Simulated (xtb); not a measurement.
N2O, triplet, from a rough starting geometry (a higher spin typed on purpose: for a closed-shell molecule this is an excited state); GFN2-xTB in xtb.

Here is a job for xtb.
```
$ xtb mol.xyz --gfn 2 --uhf 2 --opt vtight --json

# file mol.xyz
3

N     -1.11204807    -0.00756422    -0.08774891
N     -0.07579607    -0.00635683    -0.05255496
O      1.14903802    -0.00304840    -0.01145592
```

It wrote (shortened):

```
   ID    Z sym.   atoms
    1    7 N      1, 2
    2    8 O      3

           -------------------------------------------------
          |                Calculation Setup                |
           -------------------------------------------------

           -------------------------------------------------
          |                 G F N 2 - x T B                 |
           -------------------------------------------------

          ...................................................
          :                      SETUP                      :
          :.................................................:
          :  # basis functions                  12          :
          :  # atomic orbitals                  12          :
          :  # shells                            6          :
          :  # electrons                        16          :
          :  max. iterations                   250          :
          :  Hamiltonian                  GFN2-xTB          :
          :  restarted?                      false          :
          :  GBSA solvation                  false          :
          :  PC potential                    false          :
          :  electronic temp.          300.0000000     K    :
          :  accuracy                    1.0000000          :
          :  -> integral cutoff          0.2500000E+02      :
          :  -> integral neglect         0.1000000E-07      :
          :  -> SCF convergence          0.1000000E-05 Eh   :
          :  -> wf. convergence          0.1000000E-03 e    :
          :  Broyden damping             0.4000000          :
          :  net charge                          0          :
          :  unpaired electrons                  2          :
          ...................................................

 iter      E             dE          RMSdq      gap      omega  full diag
   1     -9.6909209 -0.969092E+01  0.590E+00    0.00       0.0  T
   2     -9.7147853 -0.238644E-01  0.273E+00    0.00       1.0  T
   3     -9.6120470  0.102738E+00  0.587E+00    0.00       1.0  T
   4     -9.7139348 -0.101888E+00  0.164E+00    0.00       1.0  T
   5     -9.7155655 -0.163065E-02  0.105E+00    0.00       1.0  T
   6     -9.7158964 -0.330923E-03  0.945E-01    0.00       1.0  T
   7     -9.7161115 -0.215061E-03  0.811E-01    0.00       1.0  T
   8     -9.7177292 -0.161772E-02  0.243E-01    0.00       1.0  T
   9     -9.7178652 -0.136055E-03  0.782E-02    0.00       1.0  T
[...]
 * total energy  :    -9.6504976 Eh     change       -0.1290669E-02 Eh
 * total energy  :    -9.6730534 Eh     change       -0.2255579E-01 Eh
 * total energy  :    -9.6749839 Eh     change       -0.1930441E-02 Eh
 * total energy  :    -9.6757847 Eh     change       -0.8008865E-03 Eh
 * total energy  :    -9.6765608 Eh     change       -0.7761028E-03 Eh
 * total energy  :    -9.6772739 Eh     change       -0.7130782E-03 Eh
 * total energy  :    -9.6774629 Eh     change       -0.1889372E-03 Eh
 * total energy  :    -9.6775835 Eh     change       -0.1205965E-03 Eh
 * total energy  :    -9.6775945 Eh     change       -0.1109604E-04 Eh
 * total energy  :    -9.6775952 Eh     change       -0.6909203E-06 Eh
 * total energy  :    -9.6775954 Eh     change       -0.1454259E-06 Eh
 * total energy  :    -9.6775954 Eh     change       -0.1494668E-07 Eh
   *** GEOMETRY OPTIMIZATION CONVERGED AFTER 23 ITERATIONS ***
         :: total energy              -9.677595398920 Eh    ::
[...]
 Mol. C8AA /au·bohr⁸  :       3703.664909
 Mol. α(0) /au        :         18.679590

Wiberg/Mayer (AO) data.
largest (>0.10) Wiberg bond orders for each atom

 ---------------------------------------------------------------------------
     #   Z sym  total        # sym  WBO       # sym  WBO       # sym  WBO
 ---------------------------------------------------------------------------
     1   7 N    2.442 --     2 N    1.894     3 O    0.548
     2   7 N    3.419 --     1 N    1.894     3 O    1.525
     3   8 O    2.073 --     2 N    1.525     1 N    0.548
 ---------------------------------------------------------------------------

Topologies differ in total number of bonds
Writing topology from bond orders to xtbtopo.mol

molecular dipole:
                 x           y           z       tot (Debye)
 q only:       -0.173      -0.315       0.078
   full:       -0.103      -0.354       0.091       0.966
molecular quadrupole (traceless):
                xx          xy          yy          xz          yz          zz
 q only:       -1.310      -0.036       0.749      -0.030      -0.002       0.561
  q+dip:       -2.491      -0.090       1.153      -0.094       0.110       1.338
   full:       -2.674       0.145       1.114      -0.171       0.194       1.560

           -------------------------------------------------
          |                Geometry Summary                 |
           -------------------------------------------------

      molecular mass/u    :       44.0128113
   center of mass at/Å    :        0.0359868       0.0020094      -0.0509460
  moments of inertia/u·Å² :        0.3054931E+01   0.3444474E+02   0.3749967E+02
rotational constants/cm⁻¹ :        0.5518171E+01   0.4894109E+00   0.4495408E+00

 * 1 selected distances

     #   Z          #   Z                                           value/Å
     1   7 N        2   7 N                                       1.2002601 (max)

 * 1 distinct bonds (by element types)

   Z      Z             #   av. dist./Å        max./Å        min./Å
   7 N    7 N           1     1.2002601     1.2002601     1.2002601

optimized geometry written to: xtbopt.xyz

           -------------------------------------------------
          | TOTAL ENERGY               -9.677595398920 Eh   |
          | GRADIENT NORM               0.000027824187 Eh/α |
          | HOMO-LUMO GAP               1.812782699696 eV   |
           -------------------------------------------------

normal termination of xtb
```
